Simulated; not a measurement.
A set of 12 reactions (redistribution), with CCSD(T)/CBS values in kJ/mol:

```
                                                                                 reaction      ΔE
              `[NH2][SnH2][Cl]` + `C[SiH](Cl)N=C=O` → `O=C=[N][SnH2][Cl]` + `C[SiH](N)Cl`    -9.0
             `O[Si](O)(O)O[SiH2]F` + `[CH3][GeH]` → `O[SiH](O)O[SiH2]F` + `[CH3][Ge][OH]`    22.8
                              `[CH3][GeH3]` + `C[Se]B(F)Cl` → `F[B](Cl)[GeH3]` + `C[Se]C`   104.8
                    `C[SiH2]BO[SiH3]` + `[CH3][Zn][F]` → `CB[SiH2]C` + `[F][Zn][O][SiH3]`    74.1
  `C#[C][Al]([NH2])[F]` + `[CH3][GaH][CH]=O` → `C#[C][Al]([CH3])[F]` + `[NH2][GaH][CH]=O`    26.2
                `C[N]([GeH3])[SiH2]F` + `O[SiH2]OP` → `F[SiH2]OP` + `C[N]([GeH3])[SiH2]O`     6.4
                `F[SiH2]N[SiH2]Cl` + `C[Si](O)(F)F` → `C[SiH2]N[SiH2]Cl` + `O[Si](F)(F)F`    11.9
      `N[SiH2]C[SiH2]N` + `N[SiH](F)[O][SnH3]` → `N[SiH2][O][SnH3]` + `N[SiH2]C[SiH](N)F`     1.4
                                      `BO[SiH](C)F` + `CB1CC1` → `BB1CC1` + `CO[SiH](C)F`   216.5
   `[F][AlH][O][SiH3]` + `FC([SiH3])B[SiH3]` → `[F][AlH][CH](F)[SiH3]` + `[SiH3]BO[SiH3]`    63.9
                        `C[SiH2]BO[SiH3]` + `FC[SiH2]F` → `FBO[SiH3]` + `C[SiH2]C[SiH2]F`  -315.3
`O[SiH](Cl)[SiH2]F` + `C[SiH](F)N[SiH](O)O` → `C[SiH](F)[SiH2]F` + `O[SiH](O)N[SiH](O)Cl`    -3.6
```

Program: an electronic-structure code. Geometries: PBE0-D4/def2-TZVP. ΔE: electronic, gas phase. CBS: MP2 limit from def2 TZ/QZ plus the TZ coupled-cluster correction, frozen cores. This one scheme is used for every species. DFT in def2-TZVPP. B3LYP here is the variant with VWN-RPA as its local correlation; programs differ in this. Elements past krypton have def2 core potentials. For Ga, Ge, Se, Sn outer-core shells are correlated without core-valence functions, which leaves a few kJ/mol of doubt a bond. Scalar relativity is left out up to krypton. One conformer a species, not always the lowest.

Q: Give the mean, mean absolute and largest difference (level minus CCSD(T)/CBS, kJ/mol) for: PBE-D4, r2SCAN-D4, ωB97X-V, ωB97M-V, r2SCAN, PBE0, B3LYP, HF/def2-TZVPP, SCS-MP2/def2-TZVPP, CCSD/def2-TZVPP, CCSD(T)/def2-TZVPP, MP2/def2-QZVPP, SCS-MP2/def2-QZVPP, CCSD/CBS(def2). (An estimate is asked.)

A: The calculation gave: 
```csv
level,mean,mean absolute,largest
PBE-D4,0.0,7.5,-21.6
r2SCAN-D4,0.6,3.2,-12.4
ωB97X-V,-0.1,3.0,10.3
ωB97M-V,1.0,1.6,9.3
r2SCAN,0.7,3.3,-12.4
PBE0,0.7,3.8,13.1
B3LYP,0.5,6.2,16.3
HF/def2-TZVPP,0.1,6.0,19.4
SCS-MP2/def2-TZVPP,0.2,1.7,5.8
CCSD/def2-TZVPP,0.5,1.6,6.8
CCSD(T)/def2-TZVPP,0.4,0.8,2.8
MP2/def2-QZVPP,0.4,4.2,-16.9
SCS-MP2/def2-QZVPP,-0.1,2.0,6.3
CCSD/CBS(def2),0.1,1.3,4.5
```

The largest T1 diagnostic in the set is 0.017, for `[F][Zn][O][SiH3]` (customary mark 0.02).

CCSD(T)/CBS is a level of theory with its own doubt, and the functionals carry their triple-zeta basis error, so these figures describe this set and don't rank the functionals.

Wall-clock times of runs on species here (6 to 15 atoms): PBE-D4/def2-TZVPP single point (47 runs), 0.8 to 14 s each on 2 to 4 threads, plus one NVIDIA H100 GPU for 7 of the runs; wB97X-V/def2-TZVPP single point (47 runs), 2.1 to 23 s each on 2 to 4 threads, plus one NVIDIA H100 GPU for 7 of the runs; MP2/def2-QZVPP single point (41 runs), 3.8 to 38 s each on 2 to 4 threads, plus one NVIDIA H100 GPU for 8 of the runs; PBE0-D4/def2-TZVP vibrational analysis (32 runs), 15 s to 4.1 min each on 2 to 4 threads, plus one NVIDIA H100 GPU for 2 of the runs. They ran on various AMD EPYC, Arm Neoverse and Intel Xeon processors (where recorded). Some hosts and some GPUs were shared with other jobs. The program was a development build.
